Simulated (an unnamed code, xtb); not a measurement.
One start relaxed at several levels (xtb for GFN2-xTB, else the unnamed code in def2-TZVP with def2 ECPs; the unnamed code runs unrestricted): Bi(CH3)2, start shape: linear.

```xyz
9

Bi     0.0000     0.0000     0.0000
C      0.6779     1.4370     1.5126
H      0.8446     0.9195     2.4573
H      1.6082     1.9000     1.1835
H     -0.0817     2.2066     1.6496
C     -0.6779    -1.4370    -1.5126
H     -0.8446    -0.9195    -2.4573
H      0.0817    -2.2066    -1.6496
H     -1.6082    -1.9000    -1.1835
```
Charge 0, spin multiplicity 2.

The start has about D3d symmetry, which a relaxation tends to keep; saddle points are then followed down their imaginary modes, and whether a run stops on one can hang on numerical noise. Bonds are judged by distance (1.2 times the sum of covalent radii, 1.32 for bridging hydrogen, 1.5 where pieces are held stiffly; atoms across a flat four-ring of two O, N, S or halogen bridges, and doubly bridged s-block atoms, are not joined).

The multiplicity alone is fixed; the levels may sit in different spatial states.

| level | first stationary point | lowering from it (kcal/mol) | final structure | point group | Bi–C bonds (Å) | C–H bonds (Å) | lowest mode (cm⁻¹) | rough cost (core-s, shared machine) |
|---|---|---|---|---|---|---|---|---|
| GFN2-xTB | minimum | 0.0 | same bonds, bent, 92° | C2 | 2.277 | 1.082 to 1.083 | 45 | - |
| PBE0-D3(BJ) | saddle of order 3, 217i, 207i, 207i cm⁻¹ (smaller imaginary values count as noise) | 53.8 | same bonds, bent, 92° | C2v | ___ | ___ | 88 | 1000 |

Estimate the withheld PBE0-D3(BJ) entries.


- PBE0-D3(BJ), Bi–C bonds (Å): 2.257
- PBE0-D3(BJ), C–H bonds (Å): 1.089 to 1.090

Spin–orbit coupling is left out, which matters for heavy atoms.
GFN2-xTB: This xTB method has no spin polarisation; the multiplicity only sets the occupations.
PBE0-D3(BJ): At the end point <S²> = 0.75.
PBE0-D3(BJ): At the first point: <S²> is 1.81 against 0.75 for a pure state, so the energy is that of a mixture of spin states.
